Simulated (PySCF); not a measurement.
Intended: C3H8Be, singlet, geometry from GFN2-xTB (such geometries of metal compounds can be far from the true shape), PBE0/6-31G, IEF-PCM(water) (PySCF).

Here is a job for PySCF.
```python
from pyscf import gto, scf, dft, solvent

mol = gto.Mole()
mol.atom = '''
    Be   -0.09609643    0.31338458    1.67627685
    H     0.11096124    0.04054753    2.90814812
    C    -0.32643018    0.40932251   -0.01290302
    C    -0.58939018   -1.10978654   -0.02204332
    C     0.88808321    0.70266588   -0.90197914
    H    -1.18483585    0.87412947   -0.50774367
    H    -0.65111081   -1.48924953   -1.04507829
    H     0.21039475   -1.66391743    0.47360983
    H    -1.52508821   -1.35778445    0.47802281
    H     1.07669531    1.77268068   -0.95881171
    H     0.72698957    0.33286012   -1.91811175
    H     1.78680257    0.22398417   -0.51358979
'''
mol.basis = '6-31g'
mol.verbose = 4
mol.build()

mf = dft.RKS(mol)
mf.xc = 'pbe0'
mf.PCM()
mf.kernel()
```

Output, abridged:

```
PySCF version 2.14.0

[INPUT] verbose = 4
[INPUT] num. atoms = 12
[INPUT] num. electrons = 30
[INPUT] charge = 0
[INPUT] spin (= nelec alpha-beta = 2S) = 0
[INPUT] symmetry False subgroup None
[INPUT] Mole.unit = angstrom
[INPUT] Symbol           X                Y                Z      unit          X                Y                Z       unit  Magmom
[INPUT]  1 Be    -0.096096430000   0.313384580000   1.676276850000 AA   -0.181595934248   0.592211027862   3.167704155449 Bohr   0.0
[INPUT]  2 H      0.110961240000   0.040547530000   2.908148120000 AA    0.209686354042   0.076623726728   5.495603476469 Bohr   0.0
[INPUT]  3 C     -0.326430180000   0.409322510000  -0.012903020000 AA   -0.616863638992   0.773507440520  -0.024383173980 Bohr   0.0
[INPUT]  4 C     -0.589390180000  -1.109786540000  -0.022043320000 AA   -1.113786020708  -2.097192617329  -0.041655837676 Bohr   0.0
[INPUT]  5 C      0.888083210000   0.702665880000  -0.901979140000 AA    1.678234042725   1.327846070276  -1.704493544671 Bohr   0.0
[INPUT]  6 H     -1.184835850000   0.874129470000  -0.507743670000 AA   -2.239015259066   1.651865295711  -0.959496477782 Bohr   0.0
[INPUT]  7 H     -0.651110810000  -1.489249530000  -1.045078290000 AA   -1.230421107644  -2.814273742837  -1.974911746829 Bohr   0.0
[INPUT]  8 H      0.210394750000  -1.663917430000   0.473609830000 AA    0.397588455546  -3.144348236590   0.894992868602 Bohr   0.0
[INPUT]  9 H     -1.525088210000  -1.357784450000   0.478022810000 AA   -2.881999032703  -2.565840746693   0.903332192195 Bohr   0.0
[INPUT] 10 H      1.076695310000   1.772680680000  -0.958811710000 AA    2.034659255504   3.349880991508  -1.811891536926 Bohr   0.0
[INPUT] 11 H      0.726989570000   0.332860120000  -1.918111750000 AA    1.373811182715   0.629014464590  -3.624705883810 Bohr   0.0
[INPUT] 12 H      1.786802570000   0.223984170000  -0.513589790000 AA    3.376567495969   0.423268737538  -0.970544043473 Bohr   0.0

nuclear repulsion = 103.669429874244
number of shells = 36
number of NR pGTOs = 120
number of NR cGTOs = 52
basis = 6-31g
ecp = {}

******** <class 'pyscf.dft.rks.RKS'> ********
method = RKS
initial guess = minao
damping factor = 0
level_shift factor = 0
DIIS = <class 'pyscf.scf.diis.CDIIS'>
diis_start_cycle = 1
diis_space = 8
diis_damp = 0
SCF conv_tol = 1e-09
SCF conv_tol_grad = None
SCF max_cycles = 50
direct_scf = True
direct_scf_tol = 1e-13
XC library pyscf.dft.libxc version 7.1.2
    S. Lehtola, C. Steigemann, M. J. T. Oliveira, and M. A. L. Marques,  SoftwareX 7, 1–5 (2018)
XC functionals = pbe0
    C. Adamo and V. Barone,  J. Chem. Phys. 110, 6158 (1999)
    M. Ernzerhof and G. E. Scuseria,  J. Chem. Phys. 110, 5029 (1999)
radial grids:
    Treutler-Ahlrichs [JCP 102, 346 (1995); DOI:10.1063/1.469408] (M4) radial grids

becke partition: Becke, JCP 88, 2547 (1988); DOI:10.1063/1.454033
pruning grids: <function nwchem_prune>
grids dens level: 3
symmetrized grids: False
atomic radii adjust function: <function treutler_atomic_radii_adjust>
small_rho_cutoff = 0
Set gradient conv threshold to 3.16228e-05
Initial guess from minao.
tot grids = 134544
init E= -133.760513567239
  HOMO = -0.314151931408118  LUMO = -0.0538035984983358  gap/eV = 7.08444
cycle= 1 E= -133.588866589349  delta_E= 0.172  |g|= 0.385  |ddm|= 2.84
  HOMO = -0.188507220847635  LUMO = 0.0191060836928509  gap/eV = 5.64945
cycle= 2 E= -133.57588130311  delta_E= 0.013  |g|= 0.443  |ddm|= 0.888
  HOMO = -0.258232433748466  LUMO = 0.00308382753265457  gap/eV = 7.11078
cycle= 3 E= -133.63101972297  delta_E= -0.0551  |g|= 0.0211  |ddm|= 0.49
  HOMO = -0.256928450168213  LUMO = 0.000951728466097812  gap/eV = 7.01728
cycle= 4 E= -133.631134754043  delta_E= -0.000115  |g|= 0.0107  |ddm|= 0.0354
  HOMO = -0.257750563002429  LUMO = 0.00118227124423886  gap/eV = 7.04592
cycle= 5 E= -133.631163499701  delta_E= -2.87e-05  |g|= 0.00215  |ddm|= 0.0105
  HOMO = -0.257565913442378  LUMO = 0.00147028583674325  gap/eV = 7.04873
cycle= 6 E= -133.631164885808  delta_E= -1.39e-06  |g|= 0.000174  |ddm|= 0.00294
  HOMO = -0.257574462143361  LUMO = 0.00144717260549099  gap/eV = 7.04834
cycle= 7 E= -133.631164897799  delta_E= -1.2e-08  |g|= 3.56e-05  |ddm|= 0.00043
  HOMO = -0.257568523772441  LUMO = 0.0014518153868297  gap/eV = 7.04830
cycle= 8 E= -133.631164898159  delta_E= -3.6e-10  |g|= 1.77e-05  |ddm|= 6.24e-05
  HOMO = -0.257567598896481  LUMO = 0.0014516011495016  gap/eV = 7.04827
Extra cycle  E= -133.631164898136  delta_E= 2.31e-11  |g|= 2.02e-05  |ddm|= 3.43e-05
converged SCF energy = -133.631164898136
```

Problem. Why isn't this the intended calculation, and what should change?

Solution. mf.PCM() returns a new object, which wasn't kept. The run ends without an error, but with the wrong result: -133.63116 Eh against -133.63572 Eh for the correct input (2.86 kcal/mol). Mend: mf = mf.PCM().
```diff
 mf.xc = 'pbe0'
-mf.PCM()
+mf = mf.PCM()
+mf.with_solvent.method = 'IEF-PCM'
+mf.with_solvent.eps = 78.3553
 mf.kernel()
```
